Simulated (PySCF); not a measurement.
PySCF input (M06-2X/def2-TZVPD):

```python
from pyscf import gto, scf, dft

mol = gto.M(
    atom='''
    B     0.40892533   -0.17844453   -0.23361328
    O     1.40812072   -0.53045127   -0.88620567
    Cl   -0.90683721    0.37276952    0.54039957
    H     2.10664022   -1.20124903   -0.92908098
    ''',
    basis='def2-tzvpd',
    charge=1,
    spin=0,
    verbose=4,
)

mf = dft.RKS(mol, xc='m062x').density_fit(auxbasis='def2-universal-jkfit')
mf.grids.level = 4
mf.conv_tol = 1e-9
mf.max_cycle = 100
mf.max_memory = 1500
mf.kernel()
if not mf.converged:
    mf = mf.newton()
    mf.kernel(mf.make_rdm1())
mf.analyze()
```

End of the output:

```
Extra cycle  E= -560.63620043534  delta_E= -3.64e-12  |g|= 9.87e-07  |ddm|= 7.61e-06
converged SCF energy = -560.63620043534
**** SCF Summaries ****
Total Energy =                        -560.636200435339788
Nuclear Repulsion Energy =              77.898342421960919
One-electron Energy =                 -918.421455719966161
Two-electron Energy =                  279.886912862665440
Two-electron Coulomb Energy =          320.891723621470646
DFT Exchange-Correlation Energy =      -41.004810758805192
HOMO-LUMO gap [eV] =                    12.153631488000668
**** MO energy ****
MO #1   energy= -102.940369111957  occ= 2
MO #2   energy= -19.9630388327333  occ= 2
MO #3   energy= -10.103179756491   occ= 2
MO #4   energy= -7.82396618842088  occ= 2
MO #5   energy= -7.82032143473365  occ= 2
MO #6   energy= -7.82017231221333  occ= 2
MO #7   energy= -7.45426117947553  occ= 2
MO #8   energy= -1.47798315644732  occ= 2
MO #9   energy= -1.23625671812574  occ= 2
MO #10  energy= -1.00321779285543  occ= 2
MO #11  energy= -0.813104009802006 occ= 2
MO #12  energy= -0.789714114821819 occ= 2
MO #13  energy= -0.780714099414997 occ= 2
MO #14  energy= -0.682907828347167 occ= 2
MO #15  energy= -0.679273420709411 occ= 2
MO #16  energy= -0.232635697843405 occ= 0
MO #17  energy= -0.216449483700458 occ= 0
MO #18  energy= -0.206102459363261 occ= 0
MO #19  energy= -0.135114561827949 occ= 0
MO #20  energy= -0.107129749935269 occ= 0
MO #21  energy= -0.103240966147639 occ= 0
MO #22  energy= -0.103047124191521 occ= 0
MO #23  energy= -0.0844882254349771 occ= 0
MO #24  energy= -0.0668551909302241 occ= 0
MO #25  energy= -0.0645150960192208 occ= 0
MO #26  energy= -0.0594001722866905 occ= 0
MO #27  energy= -0.0592485968657842 occ= 0
MO #28  energy= -0.0282348217302214 occ= 0
MO #29  energy= 0.013792745836463  occ= 0
MO #30  energy= 0.0233579143174618 occ= 0
MO #31  energy= 0.0434466004286775 occ= 0
MO #32  energy= 0.0510959467674366 occ= 0
MO #33  energy= 0.0532678591203465 occ= 0
MO #34  energy= 0.0558871258993749 occ= 0
MO #35  energy= 0.0701736286651751 occ= 0
MO #36  energy= 0.0904614846403812 occ= 0
MO #37  energy= 0.0948181016376935 occ= 0
MO #38  energy= 0.105236430677337  occ= 0
MO #39  energy= 0.111334701963116  occ= 0
MO #40  energy= 0.115010494826887  occ= 0
MO #41  energy= 0.121233010393505  occ= 0
MO #42  energy= 0.122186180639185  occ= 0
MO #43  energy= 0.1814148236931    occ= 0
MO #44  energy= 0.217851451647242  occ= 0
MO #45  energy= 0.230706473577875  occ= 0
MO #46  energy= 0.242584163131117  occ= 0
MO #47  energy= 0.252753536883985  occ= 0
MO #48  energy= 0.300788614421777  occ= 0
MO #49  energy= 0.327016554534999  occ= 0
MO #50  energy= 0.327629552453482  occ= 0
MO #51  energy= 0.360107515175673  occ= 0
MO #52  energy= 0.376341044723091  occ= 0
MO #53  energy= 0.377489224082409  occ= 0
MO #54  energy= 0.408657641813806  occ= 0
MO #55  energy= 0.419775115366741  occ= 0
MO #56  energy= 0.437277550731402  occ= 0
MO #57  energy= 0.474922717502452  occ= 0
MO #58  energy= 0.483301329851537  occ= 0
MO #59  energy= 0.487121349970279  occ= 0
MO #60  energy= 0.503085701319899  occ= 0
MO #61  energy= 0.548939243535233  occ= 0
MO #62  energy= 0.577222290712787  occ= 0
MO #63  energy= 0.601544139581306  occ= 0
MO #64  energy= 0.668998772672396  occ= 0
MO #65  energy= 0.770863963177307  occ= 0
MO #66  energy= 0.780204150473212  occ= 0
MO #67  energy= 0.819315215382803  occ= 0
MO #68  energy= 0.873622789026635  occ= 0
MO #69  energy= 0.916177890272029  occ= 0
MO #70  energy= 0.924562028743262  occ= 0
MO #71  energy= 0.958997162959665  occ= 0
MO #72  energy= 1.01416097532461   occ= 0
MO #73  energy= 1.13534992442946   occ= 0
MO #74  energy= 1.302076383331     occ= 0
MO #75  energy= 1.32626322384355   occ= 0
MO #76  energy= 1.34528595194431   occ= 0
MO #77  energy= 1.40372263283506   occ= 0
MO #78  energy= 1.40485325266262   occ= 0
MO #79  energy= 1.43957446662249   occ= 0
MO #80  energy= 1.51027457154055   occ= 0
MO #81  energy= 1.52926588875563   occ= 0
MO #82  energy= 1.57612754807762   occ= 0
MO #83  energy= 1.61167833622535   occ= 0
MO #84  energy= 1.65162638060177   occ= 0
MO #85  energy= 1.6916811974112    occ= 0
MO #86  energy= 1.71904307828824   occ= 0
MO #87  energy= 1.72174946875913   occ= 0
MO #88  energy= 1.73700511392462   occ= 0
MO #89  energy= 1.75490311120025   occ= 0
MO #90  energy= 1.75557155082858   occ= 0
MO #91  energy= 1.84059492731973   occ= 0
MO #92  energy= 1.86819416349636   occ= 0
MO #93  energy= 1.86865390829164   occ= 0
MO #94  energy= 1.92083947208507   occ= 0
MO #95  energy= 2.01068971409995   occ= 0
MO #96  energy= 2.10917240525637   occ= 0
MO #97  energy= 2.17141186879567   occ= 0
MO #98  energy= 2.18434405946584   occ= 0
MO #99  energy= 2.21089717411672   occ= 0
MO #100 energy= 2.25008805950103   occ= 0
MO #101 energy= 2.26289047978778   occ= 0
MO #102 energy= 2.30166595854173   occ= 0
MO #103 energy= 2.37812647335511   occ= 0
MO #104 energy= 2.46942679198674   occ= 0
MO #105 energy= 2.6239371798184    occ= 0
MO #106 energy= 2.7256974429667    occ= 0
MO #107 energy= 2.79501162631424   occ= 0
[...]
```
